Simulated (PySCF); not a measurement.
Isomers of C6H16OP2.

All values: PBE0/pcSseg-1 (PySCF) at GFN2-xTB geometries, gas phase, one conformer each.

(1) Rank by the highest IAO charge on any atom, highest value first.
A. `[CH3:1][CH2:2][P@@H:3](=[O:4])[CH2:5][CH2:6][P:7]([CH3:8])[CH3:9]` with C1–C2–P3–O4 54°, C2–P3–C5–C6 45°, P3–C5–C6–P7 43°, C5–C6–P7–C8 172°
B. `[CH3:1][CH2:2][P@:3]([CH3:4])(=[O:5])[CH2:6][P:7]([CH3:8])[CH3:9]` with C1–C2–P3–C4 -178°, C2–P3–C6–P7 -158°, P3–C6–P7–C8 -174°
C. `[CH3:1][C:2]([CH3:3])([CH3:4])[P@:5]([CH3:6])(=[O:7])[CH2:8][PH2:9]` with C2–P5–C8–P9 158°, P5–C8–P9–H 45° and -47°
D. `[CH3:1][CH:2]([CH3:3])[P:4]([CH2:5][OH:6])[CH2:7][CH2:8][PH2:9]` with C1–C2–P4–C5 -172°, C2–P4–C5–O6 -83°, P4–C5–O6–H -57°, C2–P4–C7–C8 180°, P4–C7–C8–P9 -177°
E. `[CH3:1][CH:2]([CH3:3])[P@@:4]([CH3:5])(=[O:6])[P:7]([CH3:8])[CH3:9]` with C1–C2–P4–C5 55°, C2–P4–P7–C8 -174°
F. `[CH3:1][P:2]([CH3:3])[P@@H:4](=[O:5])[C:6]([CH3:7])([CH3:8])[CH3:9]` with C1–P2–P4–O5 70°

(2) Rank by the lowest Hirshfeld charge on any atom, lowest value first.
A. `[CH3:1][CH2:2][P@:3]([CH3:4])(=[O:5])[CH2:6][P:7]([CH3:8])[CH3:9]` with C1–C2–P3–C4 -178°, C2–P3–C6–P7 -158°, P3–C6–P7–C8 -174°
B. `[CH3:1][CH2:2][P@@H:3](=[O:4])[CH2:5][CH2:6][P:7]([CH3:8])[CH3:9]` with C1–C2–P3–O4 54°, C2–P3–C5–C6 45°, P3–C5–C6–P7 43°, C5–C6–P7–C8 172°
C. `[CH3:1][P:2]([CH3:3])[P@@H:4](=[O:5])[C:6]([CH3:7])([CH3:8])[CH3:9]` with C1–P2–P4–O5 70°
D. `[CH3:1][CH:2]([CH3:3])[P:4]([CH2:5][OH:6])[CH2:7][CH2:8][PH2:9]` with C1–C2–P4–C5 -172°, C2–P4–C5–O6 -83°, P4–C5–O6–H -57°, C2–P4–C7–C8 180°, P4–C7–C8–P9 -177°

## Answers

(1) B (+1.524 e), C (+1.490 e), A (+1.408 e), E (+1.308 e), F (+1.181 e), D (+0.426 e).

(2) B (-0.415 e), A (-0.397 e), C (-0.381 e), D (-0.217 e).

All values together:

| SMILES | μ (D) | HOMO (eV) | LUMO (eV) | lowest IAO charge (e) | highest IAO charge (e) | lowest Hirshfeld charge (e) | highest Hirshfeld charge (e) |
| --- | --- | --- | --- | --- | --- | --- | --- |
| CP(C)[P@@H](=O)C(C)(C)C | 2.37 | -6.81 | 0.31 | -0.919 (O) | +1.181 (P) | -0.381 (O) | +0.357 (P) |
| CC(C)P(CO)CCP | 1.06 | -6.78 | 0.34 | -0.538 (O) | +0.426 (P) | -0.217 (O) | +0.162 (H) |
| CCC[P@@](C)(=O)CPC | 3.14 | -6.98 | 0.61 | -0.940 (O) | +1.524 (P) | -0.394 (O) | +0.436 (P) |
| CC(C)[P@@](C)(=O)P(C)C | 2.44 | -6.63 | 0.58 | -0.928 (O) | +1.308 (P) | -0.390 (O) | +0.386 (P) |
| CC(C)(C)[P@](C)(=O)CP | 3.82 | -7.18 | 0.54 | -0.938 (O) | +1.490 (P) | -0.390 (O) | +0.432 (P) |
| CC[P@@H](=O)CCP(C)C | 4.85 | -6.74 | 0.67 | -0.940 (O) | +1.408 (P) | -0.415 (O) | +0.399 (P) |
| CC[P@](C)(=O)CP(C)C | 3.39 | -6.71 | 0.90 | -0.939 (O) | +1.524 (P) | -0.397 (O) | +0.435 (P) |

Conformers: `[CH3:1][P:2]([CH3:3])[P@@H:4](=[O:5])[C:6]([CH3:7])([CH3:8])[CH3:9]` with C1–P2–P4–O5 70°; `[CH3:1][CH:2]([CH3:3])[P:4]([CH2:5][OH:6])[CH2:7][CH2:8][PH2:9]` with C1–C2–P4–C5 -172°, C2–P4–C5–O6 -83°, P4–C5–O6–H -57°, C2–P4–C7–C8 180°, P4–C7–C8–P9 -177°; `[CH3:1][CH2:2][CH2:3][P@@:4]([CH3:5])(=[O:6])[CH2:7][PH:8][CH3:9]` with C1–C2–C3–P4 -173°, C2–C3–P4–C5 -75°, C3–P4–C7–P8 164°, P4–C7–P8–C9 76°; `[CH3:1][CH:2]([CH3:3])[P@@:4]([CH3:5])(=[O:6])[P:7]([CH3:8])[CH3:9]` with C1–C2–P4–C5 55°, C2–P4–P7–C8 -174°; `[CH3:1][C:2]([CH3:3])([CH3:4])[P@:5]([CH3:6])(=[O:7])[CH2:8][PH2:9]` with C2–P5–C8–P9 158°, P5–C8–P9–H 45° and -47°; `[CH3:1][CH2:2][P@@H:3](=[O:4])[CH2:5][CH2:6][P:7]([CH3:8])[CH3:9]` with C1–C2–P3–O4 54°, C2–P3–C5–C6 45°, P3–C5–C6–P7 43°, C5–C6–P7–C8 172°; `[CH3:1][CH2:2][P@:3]([CH3:4])(=[O:5])[CH2:6][P:7]([CH3:8])[CH3:9]` with C1–C2–P3–C4 -178°, C2–P3–C6–P7 -158°, P3–C6–P7–C8 -174°.

Timing: 7 timed runs behind this (PBE0/pcSseg-1 NMR shielding; inputs of 25 atoms) needed 53 s to 3.3 min of wall time each (median 79 s), on one thread of Arm Neoverse V1 or Arm Neoverse V2 (where recorded). Some hosts were shared, so the times are rough.
